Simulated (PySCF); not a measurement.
C₄H₁₀B₂.
SMILES: `BC(B)(C)C=C`

Torsions of this conformer, `[BH2:1][C:2]([BH2:3])([CH3:4])[CH:5]=[CH2:6]`: B1–C2–C5–C6 -52°.

The closed-shell ground state was solved at several levels (PySCF, density fitting, gas phase, non-relativistic). Geometry: GFN2-xTB, one conformer, isolated molecule.

| level | basis functions | HOMO (eV) | LUMO (eV) | gap (eV) | dipole (D) |
| --- | --- | --- | --- | --- | --- |
| B3LYP/def2-SVPD | 200 | -6.81 | -2.87 | 3.94 | 0.64 |
| PBE0/pcSseg-1 | 152 | -6.99 | -2.64 | 4.35 | 0.60 |

(1) Estimate the row for B3LYP/pcJ-1, a basis of 262 functions; the other rows only guide the guess.

(2) Over all these levels, which gives the widest orbital gap and which the narrowest?

(3) How far do the dipole and the HOMO energy spread over the levels?

Results:

(1) HOMO -6.76 eV, LUMO -2.84 eV, gap 3.92 eV, dipole 0.59 D.

(2) PBE0/pcSseg-1 (global hybrid, 25 % exact exchange) has the widest, 4.35 eV, and B3LYP/pcJ-1 (global hybrid, 20 % exact exchange) the narrowest, 3.92 eV. Functional and basis both differ between the two, so the spread mixes both effects.

(3) The dipole runs from 0.59 to 0.64 D (mean 0.61 D) and the HOMO from -6.99 to -6.76 eV.

Wall-clock times with 16 atoms in the input: TDDFT B3LYP/def2-SVPD, 38 s on one thread of Arm Neoverse V1; PBE0/pcSseg-1 NMR shielding, 38 s on one thread of AMD EPYC; B3LYP/pcJ-1 indirect spin-spin coupling, 83 s on one thread of AMD EPYC. This isn't a like-for-like benchmark. The hosts were shared, so the times are rough.
